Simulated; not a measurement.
Isolated molecules relaxed with PBE0-D4/def2-TZVP; ΔE leaves out vibrations. CCSD(T)/CBS adds triple-zeta CCSD(T) − MP2 to the extrapolated MP2 energy (def2 sets, frozen cores). DFT in def2-TZVPP. Scalar relativity is left out up to krypton. Each species was taken in one conformer, which may not be the lowest.

Reaction (redistribution): `[CH3][Zn-]1[O]C(C(F)(F)F)=CC(C(F)(F)F)=[O+]1` + `OB(F)S[SiH3]` → `[CH3][Zn][S][SiH3]` + `O[B-]1(F)OC(C(F)(F)F)=CC(C(F)(F)F)=[O+]1`

`[CH3][Zn-]1[O]C(C(F)(F)F)=CC(C(F)(F)F)=[O+]1`:

```xyz
19

C     2.599    2.480    1.329
Zn    1.284    1.224    0.656
O     0.095   -0.131    1.478
C    -0.713   -0.871    0.871
C    -1.489   -1.818    1.804
F    -2.176   -1.110    2.698
F    -2.349   -2.595    1.145
F    -0.639   -2.606    2.458
C    -0.968   -0.923   -0.496
C    -0.298   -0.094   -1.390
C    -0.628   -0.203   -2.889
F    -1.076    0.966   -3.340
F    -1.556   -1.126   -3.143
F     0.469   -0.523   -3.572
O     0.576    0.768   -1.137
H     3.358    1.958    1.915
H     2.121    3.219    1.975
H     3.090    3.002    0.507
H    -1.699   -1.620   -0.870
```

`OB(F)S[SiH3]`:

Cartesian coordinates in Å:
```
O 0.498 1.303 -0.725
B 0.713 0.096 -1.297
F 1.342 0.015 -2.469
S 0.163 -1.441 -0.514
Si -0.732 -0.613 1.256
H 0.839 2.038 -1.244
H 0.270 0.111 2.074
H -1.232 -1.793 2.003
H -1.861 0.283 0.915
```

`[CH3][Zn][S][SiH3]`:

Cartesian coordinates in Å:
```
C -0.266 -0.927 2.309
Zn 0.012 0.417 0.949
S 0.332 1.967 -0.547
Si 0.235 0.744 -2.283
H 0.261 -1.847 2.049
H -1.329 -1.153 2.413
H 0.109 -0.577 3.273
H -1.092 0.087 -2.434
H 1.266 -0.330 -2.271
H 0.471 1.620 -3.458
```

`O[B-]1(F)OC(C(F)(F)F)=CC(C(F)(F)F)=[O+]1`:

Cartesian coordinates in Å:
```
O 0.027 -2.621 -0.555
B -0.672 -1.766 0.284
F -1.628 -2.278 1.093
O 0.346 -1.021 1.177
C 0.826 0.104 0.868
C 1.972 0.560 1.773
F 2.452 1.738 1.382
F 1.541 0.676 3.024
F 2.957 -0.328 1.742
C 0.361 0.903 -0.162
C -0.773 0.442 -0.808
C -1.491 1.292 -1.858
F -0.847 2.437 -2.071
F -1.566 0.631 -3.006
F -2.723 1.573 -1.446
O -1.330 -0.666 -0.579
H -0.255 -3.533 -0.470
H 0.802 1.858 -0.390
```

```
             level  ΔE (kJ/mol)
           PBE0-D4        -26.3
               PBE        -25.4
              PBE0        -26.2
     HF/def2-TZVPP         -3.9
   CCSD/def2-TZVPP        -16.2
CCSD(T)/def2-TZVPP        -17.8
     HF/def2-QZVPP         -1.2
SCS-MP2/def2-QZVPP        -13.2
```

Task: What does CCSD(T)/CBS give? (An estimate is asked.)

Result: The calculation gave: -15.7 kJ/mol. The listed levels differ from it by -10.6, -9.7, -10.5, 11.8, -0.5, -2.1, 14.5, 2.5 kJ/mol.

Largest T1 diagnostic among the species: 0.015.

In def2-TZVPP, CCSD(T) changes the Hartree–Fock value by −14.0 kJ/mol (the triples alone add −1.6 kJ/mol) and MP2 by −18.0 kJ/mol.

Wall times of runs on species here (9 to 19 atoms): PBE0-D4/def2-TZVPP single point (4 runs), 2 to 4.1 s each on 4 to 11 threads, plus one NVIDIA H100 GPU for 2 of the runs; MP2/def2-QZVPP single point (2 runs), 6.5 to 12 s each on 4 to 11 threads, plus one NVIDIA H100 GPU for one of the runs; PBE0-D4/def2-TZVP relaxation (4 runs), 20 to 65 s each on 4 to 11 threads, plus one NVIDIA H100 GPU for 2 of the runs; CCSD(T)/def2-TZVPP single point (2 runs), 73 to 95 s each on 4 to 11 threads, plus one NVIDIA H100 GPU for one of the runs; PBE0-D4/def2-TZVP vibrational analysis, 1.7 min on 4 threads. They ran on various AMD EPYC, Arm Neoverse and Intel Xeon processors. The hosts were shared, and the program was a development build.
